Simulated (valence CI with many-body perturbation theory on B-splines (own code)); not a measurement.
Forbidden lines of Sg LVI

Method: configuration interaction combined with many-body perturbation theory (CI+MBPT): five valence electrons over a frozen Dirac-Fock core [Kr] 4d10, radial functions for each j: 7 s, 7 p, 7 d, 7 f, 4 g, 2 h, with the one-electron correlation potential Σ1 (screened to all orders), the two-electron term Σ2, the three-electron term Σ3, Breit, model QED; selected single and double excitations, second order for the rest (own B-spline code, finite nucleus).

No measured spectrum was set against this ion. As an estimate, large intervals hold to a few tenths of a per cent, small ones and those within an open d or f shell to about a per cent. Among the levels kept, up to 470 cm⁻¹ of a level comes from second order outside the variational space, and about a tenth of that is noise between levels of different J, which matters for small intervals. Only levels of the ground parity were solved; by the run's estimate the other parity begins above the list, which can be wrong where configurations are misplaced. The start configuration was taken from a lighter ion of the sequence.

Lines 1 to 50 of 120 in falling wavelength, among levels below 627900 cm⁻¹, chosen from the decays that carry over 1 % of a level's rate. Wavelengths and rates use the calculated energies. Electric multipoles are in the length gauge, E1 and E2 with the static RPA response of the core. Weak lines are less certain than strong ones. Lines between different terms over intervals too small for the method are left out, as are lines whose strength nearly cancels. Branching is blank where the lifetime is uncertain.

Levels are named by their leading jj configuration (3d3/2^4 stands for four electrons in 3d with j = 3/2), which in mixed levels can hold well under half, so a name can repeat and another be missing. Letters in brackets count levels of one name in rising energy.

```tsv
λ vac (nm)	Upper	Lower	Type	A (s⁻¹)	Branch %
69550	(4f5/2^3 4f7/2^2) J=21/2	(4f5/2^3 4f7/2^2) J=19/2	M1	2.38e-05	98.1
1628	(4f5/2^4 4f7/2) J=13/2	(4f5/2^4 4f7/2) J=11/2 [a]	M1	2.78e+00	1.3
1076	(4f5/2^3 4f7/2^2) J=17/2 [b]	(4f5/2^3 4f7/2^2) J=15/2 [b]	M1	6.70e+00	2.3
774.0	(4f5/2^4 4f7/2) J=11/2 [a]	(4f5/2^4 4f7/2) J=9/2 [a]	M1	3.21e+01	100.0
526.7	(4f5/2^4 4f7/2) J=1/2	(4f5/2^4 4f7/2) J=3/2 [a]	M1	2.96e+02	88.8
464.1	(4f5/2^4 4f7/2) J=3/2 [b]	(4f5/2^4 4f7/2) J=5/2 [b]	M1	9.30e+01	1.2
405.1	(4f5/2^4 4f7/2) J=9/2 [b]	(4f5/2^4 4f7/2) J=7/2 [b]	M1	2.37e+02	5.2
344.3	(4f5/2^4 4f7/2) J=13/2	(4f5/2^4 4f7/2) J=15/2	M1	2.06e+02	98.7
327.8	(4f5/2^4 4f7/2) J=11/2 [b]	(4f5/2^4 4f7/2) J=9/2 [b]	M1	2.68e+02	10.0
304.3	(4f5/2^3 4f7/2^2) J=19/2	(4f5/2^3 4f7/2^2) J=17/2 [a]	M1	4.56e+02	98.0
303.0	(4f5/2^3 4f7/2^2) J=21/2	(4f5/2^3 4f7/2^2) J=17/2 [a]	E2	4.59e-07	1.9
250.6	(4f5/2^3 4f7/2^2) J=17/2 [b]	(4f5/2^3 4f7/2^2) J=17/2 [a]	M1	1.62e+01	5.5
235.3	(4f5/2^4 4f7/2) J=5/2 [b]	(4f5/2^4 4f7/2) J=7/2 [b]	M1	6.73e+02	1.6
206.9	(4f5/2^4 4f7/2) J=9/2 [b]	(4f5/2^4 4f7/2) J=11/2 [a]	M1	4.15e+02	9.0
178.0	(4f5/2^4 4f7/2) J=9/2 [a]	(4f5/2^4 4f7/2) J=7/2 [a]	M1	3.57e+03	99.3
175.8	(4f5/2^3 4f7/2^2) J=17/2 [b]	(4f5/2^3 4f7/2^2) J=15/2 [a]	M1	1.33e+01	4.5
167.7	(4f5/2^3 4f7/2^2) J=13/2 [c]	(4f5/2^3 4f7/2^2) J=11/2 [a]	M1	1.85e+03	1.6
163.3	(4f5/2^4 4f7/2) J=9/2 [b]	(4f5/2^4 4f7/2) J=9/2 [a]	M1	5.39e+02	11.7
139.0	(4f5/2^3 4f7/2^2) J=9/2 [c]	(4f5/2^3 4f7/2^2) J=9/2 [a]	M1	1.96e+03	1.0
137.6	(4f5/2^4 4f7/2) J=11/2 [b]	(4f5/2^4 4f7/2) J=13/2	M1	1.41e+03	52.3
132.1	(4f5/2^3 4f7/2^2) J=5/2 [c]	(4f5/2^3 4f7/2^2) J=3/2 [a]	M1	4.29e+03	2.9
126.8	(4f5/2^4 4f7/2) J=11/2 [b]	(4f5/2^4 4f7/2) J=11/2 [a]	M1	6.37e+02	23.7
125.6	(4f5/2^4 4f7/2) J=7/2 [b]	(4f5/2^4 4f7/2) J=5/2 [a]	M1	7.80e+03	37.3
109.0	(4f5/2^4 4f7/2) J=11/2 [b]	(4f5/2^4 4f7/2) J=9/2 [a]	M1	3.79e+02	14.1
107.8	(4f5/2^4 4f7/2) J=7/2 [b]	(4f5/2^4 4f7/2) J=7/2 [a]	M1	4.42e+03	21.1
105.9	(4f5/2^3 4f7/2^2) J=9/2 [d]	(4f5/2^3 4f7/2^2) J=9/2 [a]	M1	3.07e+03	1.0
87.78	(4f5/2^4 4f7/2) J=5/2 [b]	(4f5/2^4 4f7/2) J=3/2 [a]	M1	4.88e+03	11.3
85.85	(4f5/2^4 4f7/2) J=3/2 [b]	(4f5/2^4 4f7/2) J=1/2	M1	4.88e+02	6.3
85.15	(4f5/2^4 4f7/2) J=9/2 [b]	(4f5/2^4 4f7/2) J=7/2 [a]	M1	3.40e+03	74.0
82.58	(4f5/2^4 4f7/2) J=7/2 [c]	(4f5/2^4 4f7/2) J=5/2 [b]	M1	3.89e+03	13.2
81.91	(4f5/2^4 4f7/2) J=5/2 [b]	(4f5/2^4 4f7/2) J=5/2 [a]	M1	4.08e+03	9.5
75.04	(4f5/2^3 4f7/2^2) J=13/2 [a]	(4f5/2^4 4f7/2) J=11/2 [b]	M1	4.36e+03	1.4
73.94	(4f5/2^4 4f7/2) J=5/2 [b]	(4f5/2^4 4f7/2) J=7/2 [a]	M1	3.21e+03	7.5
73.82	(4f5/2^4 4f7/2) J=3/2 [b]	(4f5/2^4 4f7/2) J=3/2 [a]	M1	8.32e+02	10.7
71.99	(4f5/2^4 4f7/2) J=7/2 [c]	(4f5/2^4 4f7/2) J=9/2 [b]	M1	2.05e+03	7.0
69.62	(4f5/2^4 4f7/2) J=3/2 [b]	(4f5/2^4 4f7/2) J=5/2 [a]	M1	7.36e+02	9.4
64.96	(4f5/2^3 4f7/2^2) J=7/2 [a]	(4f5/2^4 4f7/2) J=9/2 [b]	M1	7.19e+03	1.3
63.93	(4f5/2^3 4f7/2^2) J=11/2 [a]	(4f5/2^4 4f7/2) J=9/2 [b]	M1	1.10e+04	3.1
62.05	(4f5/2^3 4f7/2^2) J=9/2 [b]	(4f5/2^4 4f7/2) J=11/2 [b]	M1	1.24e+04	4.4
61.53	(4f5/2^3 4f7/2^2) J=3/2 [b]	(4f5/2^4 4f7/2) J=3/2 [b]	M1	2.75e+04	11.9
61.36	(4f5/2^3 4f7/2^2) J=5/2 [b]	(4f5/2^4 4f7/2) J=5/2 [b]	M1	1.89e+04	4.1
61.13	(4f5/2^4 4f7/2) J=7/2 [c]	(4f5/2^4 4f7/2) J=7/2 [b]	M1	1.31e+03	4.5
55.98	(4f5/2^3 4f7/2^2) J=7/2 [a]	(4f5/2^4 4f7/2) J=7/2 [b]	M1	4.72e+04	8.3
54.33	(4f5/2^3 4f7/2^2) J=3/2 [b]	(4f5/2^4 4f7/2) J=5/2 [b]	M1	3.92e+04	17.0
53.23	(4f5/2^3 4f7/2^2) J=7/2 [b]	(4f5/2^4 4f7/2) J=9/2 [b]	M1	5.05e+03	1.9
52.18	(4f5/2^3 4f7/2^2) J=9/2 [b]	(4f5/2^4 4f7/2) J=9/2 [b]	M1	9.82e+04	35.1
51.97	(4f5/2^3 4f7/2^2) J=9/2 [a]	(4f5/2^4 4f7/2) J=9/2 [a]	M1	5.44e+04	7.8
51.81	(4f5/2^3 4f7/2^2) J=15/2 [a]	(4f5/2^4 4f7/2) J=13/2	M1	3.76e+04	11.3
51.27	(4f5/2^3 4f7/2^2) J=9/2 [d]	(4f5/2^4 4f7/2) J=11/2 [b]	M1	1.98e+04	6.7
51.23	(4f5/2^3 4f7/2^2) J=11/2 [c]	(4f5/2^4 4f7/2) J=11/2 [b]	M1	1.75e+05
```

Run time: the calculation behind this took 7.7 min (wall time) on one thread of Arm Neoverse V2. The host was shared with other jobs, which can slow a run.
